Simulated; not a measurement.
Stepwise reaction of `C=[CH][Al]([F])[F]` with hydrogen, as a gas-phase model of exchange steps in deposition or etching. ΔE in kJ/mol; ΔG adds harmonic PBE0-D4 terms to CCSD(T)/CBS, at 1 bar.

Calculated with an electronic-structure code (gas phase, PBE0-D4/def2-TZVP geometries, no zero-point term in ΔE). CCSD(T)/CBS is the MP2 limit (def2-TZVPP, def2-QZVPP) plus CCSD(T) − MP2 in def2-TZVPP, frozen cores. This one scheme is used for every species. Functionals use def2-TZVPP. B3LYP here is the variant with VWN-RPA as its local correlation; programs differ in this. Each species was taken in one conformer, which may not be the lowest.

```csv
step,reaction,PBE-D4,B3LYP-D4,ωB97M-V,CCSD(T)/CBS,ΔG(600 K)
1,`C=[CH][Al]([F])[F]` + H₂ → `C=[CH][AlH][F]` + H–F,161.8,169.7,166.7,167.2,161.8
```

Q: Give the row of step 2, `C=[CH][AlH][F]` + H₂ → `C=[CH][AlH2]` + H–F. (Estimate.)

A: Computed: 
```json
{"step": "2", "reaction": "`C=[CH][AlH][F]` + H₂ → `C=[CH][AlH2]` + H–F", "PBE-D4": "170.5", "B3LYP-D4": "177.6", "ωB97M-V": "175.9", "CCSD(T)/CBS": "174.9", "ΔG(600 K)": "170.7"}
```

Q: By hand: ΔE of the 2 steps together at CCSD(T)/CBS.

A: (167.2) + (174.9) = 342.1 kJ/mol, or 171.1 kJ/mol a step.

In ΔE each step is higher than the one before. All are uphill at CCSD(T)/CBS. ΔG lies between 161.8 and 170.7 kJ/mol a step. PBE-D4 differs from CCSD(T)/CBS by -5.4 to -4.4 kJ/mol a step. Isolated molecules leave out the surface, adducts and barriers. Largest T1 diagnostic: 0.013.

Wall-clock times of runs on species here (2 to 8 atoms): CCSD(T)/def2-QZVPP single point (2 runs), 0.15 to 0.75 s each; B3LYP-D4/def2-TZVPP single point (5 runs), 0.1 to 4.4 s each; PBE0-D4/def2-TZVP relaxation (5 runs), 0.15 to 22 s each; PBE0-D4/def2-TZVP vibrational analysis (5 runs), 0.15 s to 1.9 min each. They ran on 2 threads (processor not recorded). The program was a development build.
